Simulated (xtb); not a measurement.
xtb input (GFN1-xTB):

```bash
xtb mol.xyz --gfn 1 --sp --chrg 0 --uhf 0
```
mol.xyz:
```
3

Li    -0.00000000    -0.00000000    -2.05571537
C     -0.00000000    -0.00000000    -0.15006635
N      0.00000000     0.00000000     1.00964918
```

Output:

```
           -------------------------------------------------
          |                Calculation Setup                |
           -------------------------------------------------

           -------------------------------------------------
          |                 G F N 1 - x T B                 |
           -------------------------------------------------

        Reference                      10.1021/acs.jctc.7b00118
      * Hamiltonian:
        H0-scaling (s, p, d)           1.850000    2.250000    2.000000
        zeta-weighting                 0.000000
      * Dispersion:
        s8                             2.400000
        a1                             0.630000
        a2                             5.000000
        s9                             0.000000
      * Repulsion:
        kExp                           1.500000
        rExp                           1.000000
      * Coulomb:
        alpha                          2.000000
        third order                    atomic
        anisotropic                    false
      * Halogen bond correction:
        rad-scale                      1.300000
        damping                        0.440000

          ...................................................
          :                      SETUP                      :
          :.................................................:
          :  # basis functions                  12          :
          :  # atomic orbitals                  12          :
          :  # shells                            6          :
          :  # electrons                        10          :
          :  # halogen bonds                     0          :
          :  max. iterations                   250          :
          :  Hamiltonian                  GFN1-xTB          :
          :  restarted?                      false          :
          :  GBSA solvation                  false          :
          :  PC potential                    false          :
          :  electronic temp.          300.0000000     K    :
          :  accuracy                    1.0000000          :
          :  -> integral cutoff          0.2500000E+02      :
          :  -> integral neglect         0.1000000E-07      :
          :  -> SCF convergence          0.1000000E-05 Eh   :
          :  -> wf. convergence          0.2000000E-04 e    :
          :  Broyden damping             0.4000000          :
          :  net charge                          0          :
          :  unpaired electrons                  0          :
          ...................................................

 iter      E             dE          RMSdq      gap      omega  full diag
   1     -5.5339823 -0.553398E+01  0.877E+00    1.38       0.0  T
   2     -5.6797571 -0.145775E+00  0.518E+00    4.61       1.0  T
   3     -5.6918194 -0.120623E-01  0.335E+00    3.99       1.0  T
   4     -5.6925132 -0.693802E-03  0.115E+00    3.70       1.0  T
   5     -5.6928837 -0.370534E-03  0.249E-01    3.67       1.0  T
   6     -5.6930405 -0.156726E-03  0.597E-03    3.80       9.7  T
   7     -5.6930405 -0.807195E-07  0.308E-03    3.79      18.7  T
   8     -5.6930406 -0.217812E-07  0.303E-05    3.79    1902.8  T
   9     -5.6930406 -0.888178E-13  0.103E-05    3.79    5579.5  T

   *** convergence criteria satisfied after 9 iterations ***

         #    Occupation            Energy/Eh            Energy/eV
      -------------------------------------------------------------
         1        2.0000           -0.6980833             -18.9958
         2        2.0000           -0.4918866             -13.3849
         3        2.0000           -0.4491493             -12.2220
         4        2.0000           -0.4491493             -12.2220
         5        2.0000           -0.4098172             -11.1517 (HOMO)
         6                         -0.2704760              -7.3600 (LUMO)
         7                         -0.2256948              -6.1415
         8                         -0.2256948              -6.1415
         9                         -0.1310811              -3.5669
        10                         -0.1310811              -3.5669
       ...                                ...                  ...
        12                          1.0732162              29.2037
      -------------------------------------------------------------
                  HL-Gap            0.1393413 Eh            3.7917 eV
             Fermi-level           -0.3401466 Eh           -9.2559 eV

 SCC (total)                   0 d,  0 h,  0 min,  0.003 sec
 SCC setup                      ...        0 min,  0.000 sec (  3.951%)
 Dispersion                     ...        0 min,  0.000 sec (  1.879%)
 classical contributions        ...        0 min,  0.000 sec (  0.866%)
 integral evaluation            ...        0 min,  0.000 sec ( 17.739%)
 iterations                     ...        0 min,  0.001 sec ( 47.834%)
 molecular gradient             ...        0 min,  0.001 sec ( 21.048%)
 printout                       ...        0 min,  0.000 sec (  6.102%)

         :::::::::::::::::::::::::::::::::::::::::::::::::::::
         ::                     SUMMARY                     ::
         :::::::::::::::::::::::::::::::::::::::::::::::::::::
         :: total energy              -5.598675178503 Eh    ::
         :: gradient norm              0.010384511906 Eh/a0 ::
         :: HOMO-LUMO gap              3.791669085284 eV    ::
         ::.................................................::
         :: SCC energy                -5.693040553172 Eh    ::
         :: -> electrostatic           0.022856826096 Eh    ::
         :: repulsion energy           0.094839469997 Eh    ::
         :: dispersion energy         -0.000474095328 Eh    ::
         :: halogen bond corr.         0.000000000000 Eh    ::
         :: add. restraining           0.000000000000 Eh    ::
         :: total charge              -0.000000000000 e     ::
         :::::::::::::::::::::::::::::::::::::::::::::::::::::

           -------------------------------------------------
          |                Property Printout                |
           -------------------------------------------------

    * Orbital Energies and Occupations

         #    Occupation            Energy/Eh            Energy/eV
      -------------------------------------------------------------
         1        2.0000           -0.6980833             -18.9958
         2        2.0000           -0.4918866             -13.3849
         3        2.0000           -0.4491493             -12.2220
         4        2.0000           -0.4491493             -12.2220
         5        2.0000           -0.4098172             -11.1517 (HOMO)
         6                         -0.2704760              -7.3600 (LUMO)
         7                         -0.2256948              -6.1415
         8                         -0.2256948              -6.1415
         9                         -0.1310811              -3.5669
        10                         -0.1310811              -3.5669
        11                          0.1197305               3.2580
        12                          1.0732162              29.2037
      -------------------------------------------------------------
                  HL-Gap            0.1393413 Eh            3.7917 eV
             Fermi-level           -0.3401466 Eh           -9.2559 eV

  Mulliken/CM5 charges         n(s)   n(p)   n(d)
     1Li    0.34285  0.41447   0.310  0.347  0.000
     2C    -0.04148  0.01165   1.271  2.770  0.000
     3N    -0.30137 -0.42612   1.667  3.635  0.000

Wiberg/Mayer (AO) data.
largest (>0.10) Wiberg bond orders for each atom

 ---------------------------------------------------------------------------
     #   Z sym  total        # sym  WBO       # sym  WBO       # sym  WBO
Note: The following floating-point exceptions are signalling: IEEE_DENORMAL
normal termination of xtb
 ---------------------------------------------------------------------------
     1   3 Li   1.010 --     2 C    0.832     3 N    0.179
     2   6 C    3.692 --     3 N    2.861     1 Li   0.832
     3   7 N    3.039 --     2 C    2.861     1 Li   0.179
 ---------------------------------------------------------------------------

Topologies differ in total number of bonds
Writing topology from bond orders to xtbtopo.mol

 dipole moment from electron density (au)
     X       Y       Z
  -0.0000   0.0000  -3.3328  total (Debye):    8.471

           -------------------------------------------------
          | TOTAL ENERGY               -5.598675178503 Eh   |
          | GRADIENT NORM               0.010384511906 Eh/α |
          | HOMO-LUMO GAP               3.791669085284 eV   |
           -------------------------------------------------

------------------------------------------------------------------------
------------------------------------------------------------------------
 total:
 SCF:
```
